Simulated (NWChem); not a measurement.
```
                SMILES  formula  geometry optimised at
-  -------------------  -------  ---------------------
A   [F][Y]([CH3])[CH3]   C2H6FY          PBE0/def2-SVP
B                   Br      HBr          PBE0/def2-SVP
C  [CH3][In]([CH3])[F]  C2H6FIn          PBE0/def2-SVP
D  [CH3][La]([CH3])[F]  C2H6FLa          PBE0/def2-SVP
```

Question: Rank by vertical ionisation energy (ΔSCF), lowest first, as NWChem gives it at PBE/def2-SVP; def2 core potentials past Kr.

Answer: D (7.82 eV), A (8.13 eV), C (9.30 eV), B (11.65 eV)
